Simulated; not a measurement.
**Nudged elastic band run: GaH₄PSiZn**

Input file:

```yaml
crystal:
  periodic: [false, false, false]
  atoms:
    - { symbol: Si, position_ang: [-0.876262, 1.327998, -0.49477] }
    - { symbol: Zn, position_ang: [1.461752, 1.054437, -0.266711] }
    - { symbol: P, position_ang: [1.958747, -1.222904, -0.160919] }
    - { symbol: Ga, position_ang: [-0.36615, -1.029536, 0.146905] }
    - { symbol: H, position_ang: [-1.651723, 1.629263, -1.755688] }
    - { symbol: H, position_ang: [-1.564788, 2.023126, 0.658355] }
    - { symbol: H, position_ang: [2.324858, -1.583791, 1.18254] }
    - { symbol: H, position_ang: [-1.286434, -2.198593, 0.690277] }
basis:
  gaussian: { orbitals: def2-SVP }
hamiltonian:
  xc: pbe
neb:
  order_check: false
  images: 5
  f_tol: 0.05
  max_iterations: 60
  final_atoms:
    - { symbol: Si, position_ang: [-0.81850889, 1.43354066, -0.15810573] }
    - { symbol: Zn, position_ang: [1.41505212, 0.76458195, -0.68800124] }
    - { symbol: P, position_ang: [0.87326946, -1.5105591, -0.00475759] }
    - { symbol: Ga, position_ang: [-1.58361331, -0.94856316, 0.59089246] }
    - { symbol: H, position_ang: [-1.43376728, 1.55197678, -1.55100701] }
    - { symbol: H, position_ang: [-1.14062386, 2.76237829, 0.49768116] }
    - { symbol: H, position_ang: [1.24931683, -1.21745538, 1.35422645] }
    - { symbol: H, position_ang: [1.43887492, -2.83590004, -0.04093951] }
  initial_path:
    images:
      - { positions_ang: [[-0.876262, 1.327998, -0.49477], [1.461752, 1.054437, -0.266711], [1.958747, -1.222904, -0.160919], [-0.36615, -1.029536, 0.146905], [-1.651723, 1.629263, -1.755688], [-1.564788, 2.023126, 0.658355], [2.324858, -1.583791, 1.18254], [-1.286434, -2.198593, 0.690277]] }
      - { positions_ang: [[-0.94065212, 1.34871488, -0.41578324], [1.44057647, 1.02203254, -0.36428249], [1.80639509, -1.37104579, -0.11525382], [-0.45926057, -1.02219174, 0.25609299], [-1.6422747, 1.64812196, -1.70637987], [-1.53224412, 2.22019824, 0.59801154], [2.16539634, -1.5454813, 1.22753345], [-0.83793638, -2.30034879, 0.52005043]] }
      - { positions_ang: [[-1.00504225, 1.36943175, -0.33679648], [1.41940094, 0.98962809, -0.46185397], [1.65404318, -1.51918758, -0.06958864], [-0.55237113, -1.01484748, 0.36528098], [-1.63282641, 1.66698093, -1.65707173], [-1.49970024, 2.41727047, 0.53766807], [2.00593467, -1.50717161, 1.27252691], [-0.38943876, -2.40210458, 0.34982387]] }
      - { positions_ang: [[-1.06943237, 1.39014863, -0.25780972], [1.39822541, 0.95722363, -0.55942546], [1.50169126, -1.66732937, -0.02392347], [-0.6454817, -1.00750322, 0.47446897], [-1.62337811, 1.68583989, -1.6077636], [-1.46715636, 2.61434271, 0.47732461], [1.84647301, -1.46886191, 1.31752036], [0.05905886, -2.50386037, 0.1795973]] }
      - { positions_ang: [[-0.98579121, 1.40461264, -0.22457506], [1.40383432, 0.89300974, -0.60228405], [1.29221733, -1.61507261, -0.01753484], [-0.95819224, -0.98785653, 0.5132768], [-1.5601745, 1.64121886, -1.58884473], [-1.35831219, 2.6636879, 0.48411012], [1.64742095, -1.38505974, 1.32975573], [0.51899755, -2.61454026, 0.10608503]] }
      - { positions_ang: [[-0.90215005, 1.41907665, -0.1913404], [1.40944322, 0.82879585, -0.64514265], [1.08274339, -1.56281585, -0.01114622], [-1.27090278, -0.96820985, 0.55208463], [-1.49697089, 1.59659782, -1.56992587], [-1.24946803, 2.7130331, 0.49089564], [1.44836889, -1.30125756, 1.34199109], [0.97893624, -2.72522015, 0.03257276]] }
      - { positions_ang: [[-0.81850889, 1.43354066, -0.15810573], [1.41505212, 0.76458195, -0.68800124], [0.87326946, -1.5105591, -0.00475759], [-1.58361331, -0.94856316, 0.59089246], [-1.43376728, 1.55197678, -1.55100701], [-1.14062386, 2.76237829, 0.49768116], [1.24931683, -1.21745538, 1.35422645], [1.43887492, -2.83590004, -0.04093951]] }
```

Launched with:

```bash
$ dft run input.yaml --threads 2 --pin off --max-ram 3072MiB --backend cpu --events-out ev --progress --plain --runs-dir out
```

Output, in part (warnings, iteration lines):

```
NEB end point (image 0): max|allowed force component| = 1.521e-2 eV/Å (the criterion of neb.relax_end_points is 1.000e-2)
NEB end point (image 6): max|allowed force component| = 2.076e-2 eV/Å (the criterion of neb.relax_end_points is 1.000e-2)
NEB iter   1: max|band force component| = 1.040e1 eV/Å  barrier→ = 2.0462 eV  barrier← = 1.7866 eV  Δτ_max = 0.1984 Å  (251 SCF iters)
NEB iter   2: max|band force component| = 3.680e0 eV/Å  barrier→ = 1.4017 eV  barrier← = 1.1420 eV  Δτ_max = 0.1855 Å  (180 SCF iters)
NEB iter   3: max|band force component| = 1.510e0 eV/Å  barrier→ = 1.2158 eV  barrier← = 0.9561 eV  Δτ_max = 0.2000 Å  (159 SCF iters)
NEB iter   4: max|band force component| = 7.981e-1 eV/Å  barrier→ = 1.0006 eV  barrier← = 0.7409 eV  Δτ_max = 0.2000 Å  (157 SCF iters)
NEB iter   5: max|band force component| = 7.753e-1 eV/Å  barrier→ = 1.1636 eV  barrier← = 0.9039 eV  Δτ_max = 0.2000 Å  (166 SCF iters)
NEB iter   6: max|band force component| = 6.619e-1 eV/Å  barrier→ = 1.1706 eV  barrier← = 0.9109 eV  Δτ_max = 0.2000 Å  (167 SCF iters)
NEB iter   7: max|band force component| = 1.266e0 eV/Å  barrier→ = 1.0150 eV  barrier← = 0.7553 eV  Δτ_max = 0.1013 Å  (156 SCF iters)
NEB iter   8: max|band force component| = 5.137e-1 eV/Å  barrier→ = 0.8922 eV  barrier← = 0.6325 eV  Δτ_max = 0.2000 Å  (147 SCF iters)
NEB iter   9: max|band force component| = 5.690e-1 eV/Å  barrier→ = 0.6967 eV  barrier← = 0.4370 eV  Δτ_max = 0.1009 Å  (150 SCF iters)
NEB iter  10: max|band force component| = 9.080e-1 eV/Å  barrier→ = 0.6691 eV  barrier← = 0.4094 eV  CI = image 1  Δτ_max = 0.2000 Å  (146 SCF iters)
NEB iter  11: max|band force component| = 8.345e-1 eV/Å  barrier→ = 0.8232 eV  barrier← = 0.5635 eV  CI = image 1  Δτ_max = 0.2000 Å  (150 SCF iters)
NEB iter  12: max|band force component| = 1.122e0 eV/Å  barrier→ = 1.0700 eV  barrier← = 0.8103 eV  CI = image 1  Δτ_max = 0.2000 Å  (156 SCF iters)
NEB iter  13: max|band force component| = 1.093e0 eV/Å  barrier→ = 1.2705 eV  barrier← = 1.0109 eV  CI = image 1  Δτ_max = 0.2000 Å  (158 SCF iters)
NEB iter  14: max|band force component| = 7.630e-1 eV/Å  barrier→ = 1.2305 eV  barrier← = 0.9709 eV  CI = image 1  Δτ_max = 0.2000 Å  (148 SCF iters)
NEB iter  15: max|band force component| = 3.118e-1 eV/Å  barrier→ = 1.1815 eV  barrier← = 0.9219 eV  CI = image 1  Δτ_max = 0.2000 Å  (156 SCF iters)
NEB iter  16: max|band force component| = 6.354e-1 eV/Å  barrier→ = 1.1710 eV  barrier← = 0.9113 eV  CI = image 1  Δτ_max = 0.1016 Å  (157 SCF iters)
NEB iter  17: max|band force component| = 7.545e-1 eV/Å  barrier→ = 1.1682 eV  barrier← = 0.9085 eV  CI = image 1  Δτ_max = 0.2000 Å  (146 SCF iters)
NEB iter  18: max|band force component| = 3.933e-1 eV/Å  barrier→ = 1.1638 eV  barrier← = 0.9041 eV  CI = image 1  Δτ_max = 0.2000 Å  (147 SCF iters)
NEB iter  19: max|band force component| = 2.928e-1 eV/Å  barrier→ = 1.1633 eV  barrier← = 0.9037 eV  CI = image 1  Δτ_max = 0.2000 Å  (146 SCF iters)
NEB iter  20: max|band force component| = 4.617e-1 eV/Å  barrier→ = 1.1629 eV  barrier← = 0.9032 eV  CI = image 1  Δτ_max = 0.2000 Å  (148 SCF iters)
NEB iter  21: max|band force component| = 1.346e0 eV/Å  barrier→ = 1.2324 eV  barrier← = 0.9727 eV  CI = image 4  Δτ_max = 0.2000 Å  (144 SCF iters)
NEB iter  22: max|band force component| = 7.715e-1 eV/Å  barrier→ = 1.1238 eV  barrier← = 0.8641 eV  CI = image 1  Δτ_max = 0.2000 Å  (154 SCF iters)
NEB iter  23: max|band force component| = 1.599e0 eV/Å  barrier→ = 1.2387 eV  barrier← = 0.9791 eV  CI = image 4  Δτ_max = 0.2000 Å  (155 SCF iters)
NEB iter  24: max|band force component| = 6.065e-1 eV/Å  barrier→ = 1.0820 eV  barrier← = 0.8223 eV  CI = image 1  Δτ_max = 0.2000 Å  (158 SCF iters)
NEB iter  25: max|band force component| = 8.634e-1 eV/Å  barrier→ = 1.1667 eV  barrier← = 0.9070 eV  CI = image 1  Δτ_max = 0.2000 Å  (154 SCF iters)
NEB iter  26: max|band force component| = 7.436e-1 eV/Å  barrier→ = 1.1644 eV  barrier← = 0.9047 eV  CI = image 1  Δτ_max = 0.2000 Å  (146 SCF iters)
NEB iter  27: max|band force component| = 8.116e-1 eV/Å  barrier→ = 1.1624 eV  barrier← = 0.9027 eV  CI = image 1  Δτ_max = 0.2000 Å  (148 SCF iters)
NEB iter  28: max|band force component| = 8.168e-1 eV/Å  barrier→ = 1.1615 eV  barrier← = 0.9018 eV  CI = image 1  Δτ_max = 0.1908 Å  (154 SCF iters)
NEB iter  29: max|band force component| = 4.290e-1 eV/Å  barrier→ = 1.1614 eV  barrier← = 0.9017 eV  CI = image 1  Δτ_max = 0.2000 Å  (147 SCF iters)
NEB iter  30: max|band force component| = 4.395e-1 eV/Å  barrier→ = 1.1613 eV  barrier← = 0.9016 eV  CI = image 1  Δτ_max = 0.1010 Å  (161 SCF iters)
NEB iter  31: max|band force component| = 5.744e-1 eV/Å  barrier→ = 1.1613 eV  barrier← = 0.9016 eV  CI = image 1  Δτ_max = 0.1977 Å  (145 SCF iters)
NEB iter  32: max|band force component| = 9.994e-1 eV/Å  barrier→ = 1.1612 eV  barrier← = 0.9016 eV  CI = image 1  Δτ_max = 0.1644 Å  (140 SCF iters)
NEB iter  33: max|band force component| = 1.067e0 eV/Å  barrier→ = 1.1612 eV  barrier← = 0.9016 eV  CI = image 1  Δτ_max = 0.2000 Å  (140 SCF iters)
NEB iter  34: max|band force component| = 8.763e-1 eV/Å  barrier→ = 1.1612 eV  barrier← = 0.9016 eV  CI = image 1  Δτ_max = 0.2000 Å  (141 SCF iters)
NEB iter  35: max|band force component| = 1.057e0 eV/Å  barrier→ = 1.1612 eV  barrier← = 0.9015 eV  CI = image 1  Δτ_max = 0.2000 Å  (147 SCF iters)
NEB iter  36: max|band force component| = 1.136e0 eV/Å  barrier→ = 1.1612 eV  barrier← = 0.9015 eV  CI = image 1  Δτ_max = 0.2000 Å  (141 SCF iters)
NEB iter  37: max|band force component| = 6.964e-1 eV/Å  barrier→ = 1.1612 eV  barrier← = 0.9015 eV  CI = image 1  Δτ_max = 0.1995 Å  (142 SCF iters)
NEB iter  38: max|band force component| = 8.644e-1 eV/Å  barrier→ = 1.1612 eV  barrier← = 0.9015 eV  CI = image 1  Δτ_max = 0.1992 Å  (137 SCF iters)
NEB iter  39: max|band force component| = 9.657e-1 eV/Å  barrier→ = 1.1612 eV  barrier← = 0.9015 eV  CI = image 1  Δτ_max = 0.1996 Å  (141 SCF iters)
NEB iter  40: max|band force component| = 8.159e-1 eV/Å  barrier→ = 1.1612 eV  barrier← = 0.9015 eV  CI = image 1  Δτ_max = 0.1990 Å  (136 SCF iters)
NEB iter  41: max|band force component| = 7.743e-1 eV/Å  barrier→ = 1.1612 eV  barrier← = 0.9015 eV  CI = image 1  Δτ_max = 0.1992 Å  (137 SCF iters)
NEB iter  42: max|band force component| = 6.830e-1 eV/Å  barrier→ = 1.1612 eV  barrier← = 0.9015 eV  CI = image 1  Δτ_max = 0.2000 Å  (139 SCF iters)
NEB iter  43: max|band force component| = 7.916e-1 eV/Å  barrier→ = 1.1612 eV  barrier← = 0.9015 eV  CI = image 1  Δτ_max = 0.1978 Å  (141 SCF iters)
NEB iter  44: max|band force component| = 8.637e-1 eV/Å  barrier→ = 1.1612 eV  barrier← = 0.9015 eV  CI = image 1  Δτ_max = 0.2000 Å  (144 SCF iters)
NEB iter  45: max|band force component| = 1.023e0 eV/Å  barrier→ = 1.1612 eV  barrier← = 0.9015 eV  CI = image 1  Δτ_max = 0.1925 Å  (131 SCF iters)
NEB iter  46: max|band force component| = 1.089e0 eV/Å  barrier→ = 1.1612 eV  barrier← = 0.9015 eV  CI = image 1  Δτ_max = 0.1999 Å  (134 SCF iters)
NEB iter  47: max|band force component| = 1.082e0 eV/Å  barrier→ = 1.1612 eV  barrier← = 0.9015 eV  CI = image 1  Δτ_max = 0.1983 Å  (122 SCF iters)
NEB iter  48: max|band force component| = 1.538e0 eV/Å  barrier→ = 1.1612 eV  barrier← = 0.9015 eV  CI = image 1  Δτ_max = 0.1930 Å  (134 SCF iters)
NEB iter  49: max|band force component| = 1.680e0 eV/Å  barrier→ = 1.1612 eV  barrier← = 0.9015 eV  CI = image 1  Δτ_max = 0.2000 Å  (137 SCF iters)
NEB iter  50: max|band force component| = 1.063e0 eV/Å  barrier→ = 1.1612 eV  barrier← = 0.9015 eV  CI = image 1  Δτ_max = 0.1987 Å  (133 SCF iters)
NEB iter  51: max|band force component| = 5.449e-1 eV/Å  barrier→ = 1.1612 eV  barrier← = 0.9015 eV  CI = image 1  Δτ_max = 0.2000 Å  (134 SCF iters)
NEB iter  52: max|band force component| = 6.258e-1 eV/Å  barrier→ = 1.1612 eV  barrier← = 0.9015 eV  CI = image 1  Δτ_max = 0.2000 Å  (127 SCF iters)
NEB iter  53: max|band force component| = 4.759e-1 eV/Å  barrier→ = 1.1612 eV  barrier← = 0.9015 eV  CI = image 1  Δτ_max = 0.2000 Å  (130 SCF iters)
NEB iter  54: max|band force component| = 3.832e-1 eV/Å  barrier→ = 1.1612 eV  barrier← = 0.9015 eV  CI = image 1  Δτ_max = 0.2000 Å  (130 SCF iters)
NEB iter  55: max|band force component| = 1.635e-1 eV/Å  barrier→ = 1.1612 eV  barrier← = 0.9015 eV  CI = image 1  Δτ_max = 0.1430 Å  (131 SCF iters)
NEB iter  56: max|band force component| = 7.101e-2 eV/Å  barrier→ = 1.1612 eV  barrier← = 0.9015 eV  CI = image 1  Δτ_max = 0.1892 Å  (129 SCF iters)
NEB iter  57: max|band force component| = 9.323e-2 eV/Å  barrier→ = 1.1612 eV  barrier← = 0.9015 eV  CI = image 1  Δτ_max = 0.0947 Å  (128 SCF iters)
NEB iter  58: max|band force component| = 8.190e-2 eV/Å  barrier→ = 1.1612 eV  barrier← = 0.9015 eV  CI = image 1  Δτ_max = 0.0946 Å  (127 SCF iters)
NEB iter  59: max|band force component| = 8.496e-2 eV/Å  barrier→ = 1.1612 eV  barrier← = 0.9015 eV  CI = image 1  Δτ_max = 0.1892 Å  (127 SCF iters)
NEB iter  60: max|band force component| = 6.952e-2 eV/Å  barrier→ = 1.1612 eV  barrier← = 0.9015 eV  CI = image 1  Δτ_max = 0.1893 Å  (126 SCF iters)
Error: NEB band did not converge after 60 iterations: max|band force component| = 6.95e-2 eV/Å (threshold 5.0e-2); raise `neb.max_iterations` in a new run, which can start from the last band evaluated (`neb.initial_path`, with `crystal.atoms` and `neb.final_atoms` set to its first and last images), …
```

The run ended unconverged. The band didn't meet its force threshold, so its energies are provisional: the largest band force was still 0.07 eV/Å, and over the last iterations the top stayed at 1.16 eV. Neighbouring images lie up to 1.6 Å apart, so the band is torn or far too coarse. Inner images lie below an end point, which means an intermediate or an end that isn't the lowest structure nearby. The orbitals stay closed-shell, which can raise the energy where a bond breaks towards radicals; this wasn't checked here.

Final band (atoms are numbered from 1 in the order of the input):

```csv
image,path coordinate (Å),energy (kJ/mol),Zn2–Ga4 (Å),Ga4–H8 (Å),P3–H8 (Å)
0,0.00,0.0,2.80,1.58,3.49
1,1.61,112.0,2.96,1.62,2.14
2,3.25,31.3,3.30,3.02,1.46
3,4.89,11.3,3.93,4.94,1.45
4,6.53,16.6,3.64,5.10,1.44
5,8.17,39.2,3.36,4.65,1.44
6,9.82,25.1,3.68,3.62,1.44
```

Run time: 14 min on 2 threads of Arm Neoverse V1 (shared host), peak memory 0.18 GiB.
